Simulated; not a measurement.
`C#COC` + `BS` → `BSC#C` + CH₃OH  (substitution at a C–O bond)

Gas-phase electronic energies from the program, PBE0-D4/def2-TZVP geometries. CBS: MP2 limit from def2 TZ/QZ plus the TZ coupled-cluster correction, frozen cores. This one scheme is used for every species. DFT in def2-TZVPP.

`C#COC`:

Cartesian coordinates in Å:
```
C 1.505 -0.428 1.378
C 0.402 -0.308 0.923
O -0.797 -0.189 0.459
C -0.873 0.281 -0.892
H 2.476 -0.540 1.795
H -0.420 1.271 -0.970
H -1.932 0.329 -1.135
H -0.362 -0.416 -1.559
```

`BS`:

```xyz
5

B    -0.133   -0.517   -0.227
S     0.851    0.939   -0.063
H     0.246   -1.311   -1.031
H    -1.111   -0.682    0.430
H     0.146    1.570    0.891
```

`BSC#C`:

```xyz
7

B     0.410    0.598    0.158
S     0.464   -0.562    1.796
C    -0.357   -0.967    0.444
C    -0.660   -0.616   -0.707
H     1.474    0.585   -0.378
H    -0.248    1.567    0.375
H    -1.082   -0.605   -1.688
```

CH₃OH:

```xyz
6

C    -0.092    0.216    0.268
O    -0.236   -0.840   -0.653
H    -0.996    0.235    0.876
H     0.007    1.191   -0.226
H     0.766    0.073    0.937
H     0.550   -0.875   -1.202
```

| level | ΔE (kcal/mol) | difference from CCSD(T)/CBS |
| --- | --- | --- |
| revPBE-D4 | -4.1 | -3.1 |
| BLYP-D4 | 3.1 | 4.1 |
| r2SCAN-D4 | -2.5 | -1.5 |
| PBE0-D4 | -2.4 | -1.4 |
| ωB97X-V | 2.2 | 3.2 |
| B2PLYP | 2.1 | 3.1 |
| PBE | -3.1 | -2.1 |
| BLYP | 4.6 | 5.6 |
| r2SCAN0 | -1.5 | -0.5 |
| BHLYP | 7.6 | 8.6 |
| CAM-B3LYP | 5.9 | 6.9 |
| CCSD(T)/def2-SVP | 5.7 | 6.7 |
| CCSD/def2-TZVPP | 3.2 | 4.2 |
| CCSD(T)/def2-TZVPP | 0.2 | 1.2 |
| MP2/def2-QZVPP | -6.2 | -5.2 |
| HF/CBS(def2) | 16.4 | 17.4 |
| CCSD(T)/CBS | -1.0 | 0 |

Largest T1 diagnostic among the species: 0.015.

In def2-TZVPP, CCSD(T) changes the Hartree–Fock value by −16.6 kcal/mol (the triples alone add −3.0 kcal/mol) and MP2 changes it by −22.2 kcal/mol. From BLYP to BHLYP (50 % exact exchange), in def2-TZVPP and without D4, ΔE moves by +2.9 kcal/mol.

CCSD(T)/CBS has its own doubt, a few kJ/mol and more with outer-core shells, so smaller differences from it don't rank the levels.

Wall-clock times of runs on species here (5 to 8 atoms): CCSD(T)/def2-SVP single point (4 runs), 0.3 to 6.5 s each on 2 threads; BLYP-D4/def2-TZVPP single point (4 runs), 0.55 to 2.6 s each on 2 threads; PBE0-D4/def2-TZVPP single point (4 runs), 0.55 to 3.8 s each on 2 threads; MP2/def2-QZVPP single point, 16 s on 2 threads; PBE0-D4/def2-TZVP relaxation (4 runs), 4.1 to 32 s each on 2 threads; CCSD(T)/def2-QZVPP single point (3 runs), 12 to 87 s each on 2 threads, plus one NVIDIA H100 GPU for one of the runs. They ran on AMD EPYC 7R13 or Intel Xeon Platinum 8259CL (where recorded). Some hosts and some GPUs were shared, and the program was a development build.
